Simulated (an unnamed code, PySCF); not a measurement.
Reaction R1 + R2 + R3 → P1, each structure at its B3LYP-D3(BJ)/def2-TZVP stationary point, reached from a drawn start (curvature not checked).
R1: H4O4Si (SMILES O[Si](O)(O)O), charge 0, multiplicity 1.
R2: HF (SMILES F), charge 0, multiplicity 1.
R3: H2O (SMILES O), charge 0, multiplicity 1.
P1, FH7O5Si (SMILES F.O.O[Si](O)(O)O) (charge 0, multiplicity 1):
```xyz
14

O     -0.1515     1.3382    -0.2037
Si    -1.2070     0.0755     0.0647
O     -2.5924     0.8026     0.5368
O     -1.2846    -0.7336    -1.3479
O     -0.7333    -0.9399     1.2259
H     -0.2998     2.1114     0.3493
H     -3.2022     0.2862     1.0699
H     -1.4058    -0.2294    -2.1560
H      0.0783    -1.4596     1.0844
F      1.7582    -1.9014     0.5938
H      2.0636    -1.1158     0.1137
O      2.3533     0.2362    -0.5940
H      1.5419     0.7814    -0.5100
H      3.0811     0.7481    -0.2270
```

P less R. No zero-point or thermal terms. One arrangement of each flexible species, with no search for the lowest. No counterpoise correction.

Frozen-core correlation throughout.

Run with the unnamed code (Gaussian orbitals); PySCF for the D3/D4 terms. Each number belongs to the level named beside it.

| level | reaction energy (kJ/mol) |
|---|---|
| HF/aug-cc-pV(Q+d)Z | -49.8 |
| SVWN5/def2-TZVPPD | -142.0 |
| PBE/def2-TZVPPD | -88.2 |
| revPBE-D4/def2-TZVPPD | -83.5 |
| r2SCAN-D3(BJ)/def2-TZVPPD | -95.4 |
| r2SCAN-D4/def2-TZVPPD | -95.1 |
| PBE0-D4/def2-TZVPPD | … |
| BHLYP-D4/def2-TZVPPD | … |
| MP2/aug-cc-pV(Q+d)Z | … |

Question: What belongs in the gaps?

Answer: 
- PBE0-D4/def2-TZVPPD, reaction energy (kJ/mol): -92.4
- BHLYP-D4/def2-TZVPPD, reaction energy (kJ/mol): -90.6
- MP2/aug-cc-pV(Q+d)Z, reaction energy (kJ/mol): -86.1

The unnamed code is a program for electronic structure.
